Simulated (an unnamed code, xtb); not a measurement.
PBE against B3LYP (VWN5) for C4H11Ge (SMILES C[C](C)[CH2][GeH3]), multiplicity 2. Each level is taken at its own relaxed geometries (xtb for GFN2-xTB; the unnamed code for the rest; where no basis is named, def2-TZVP; DFT functionals carry a dispersion term only where D3 is named).

The structure compared is the lowest at B3LYP (VWN5) among those that both levels reach and that pass the checks made (modes over 15 cm⁻¹, clear bonding, no singlet with degenerate open orbitals and, where defined, T1 under 0.022 for singlets or 0.03 for open shells and <S²> within 0.1 of the pure value). Its geometry at B3LYP (VWN5):

```xyz
16

C     -1.3270     1.2615    -0.0467
C     -0.7695    -0.1228    -0.1050
C     -1.1021    -1.0700     1.0007
C      0.3637    -0.4189    -1.0071
Ge     2.1707     0.0898    -0.2743
H     -2.3819     1.2536     0.2436
H     -1.2428     1.7755    -1.0076
H     -0.8095     1.8915     0.6955
H     -0.5417    -0.8501     1.9244
H     -0.8728    -2.1047     0.7336
H     -2.1617    -1.0142     1.2670
H      0.4379    -1.4866    -1.2301
H      0.2803     0.1193    -1.9551
H      2.4463    -0.6602     1.0448
H      3.2798    -0.2698    -1.2872
H      2.2302     1.6057     0.0036
```
Charge 0, spin multiplicity 2.

```
quantity                                                                                                GFN2-xTB    PBE  B3LYP (VWN5)  PBE − B3LYP (VWN5)
------------------------------------------------------------------------------------------------------  --------  -----  ------------  ------------------
C[C](C)[CH2][GeH3] (Cs) above C[C](C)[CH2][GeH3] (Cs) [another conformation or arrangement] (kcal/mol)         -    0.4           0.4                 0.0
mean C–C bond (Å)                                                                                          1.477  1.487         1.488              -0.001
mean C–Ge bond (Å)                                                                                         2.031  2.020         2.015              +0.005
mean C–H bond (Å)                                                                                          1.093  1.104         1.096              +0.008
mean Ge–H bond (Å)                                                                                         1.501  1.551         1.543              +0.008
highest mode (cm⁻¹)                                                                                         3018   3023          3076                 -53
harmonic zero-point energy (kcal/mol)                                                                      79.25  79.08         81.27               -2.19
```

A dash: that level gave no like point that passes the checks.

Energy differences are electronic, without zero-point terms. The ab initio and DFT runs are unrestricted. Only some starts were tried; other isomers or loose complexes may lie lower. Modes are matched by rank, not by symmetry. 

B3LYP (VWN5) is itself an approximate functional, so these are differences between two approximations. Differences are taken before rounding.
Like structures have the same bonds, angles within 12° and torsions within 30°; open shells and d-metal species must also agree within 0.045 Å and 12 % in the top mode, and such a diatomic may not be both longer by over 0.015 Å and stiffer by over 3 % at one level, to screen out the grossest mismatches of electronic state.
GFN2-xTB: This xTB method has no spin polarisation; the multiplicity only sets the occupations.
Bonds are judged by distance (1.2 times the sum of covalent radii, 1.32 for bridging hydrogen, 1.5 where pieces are held stiffly; atoms across a flat four-ring of two O, N, S or halogen bridges, and doubly bridged s-block atoms, are not joined).
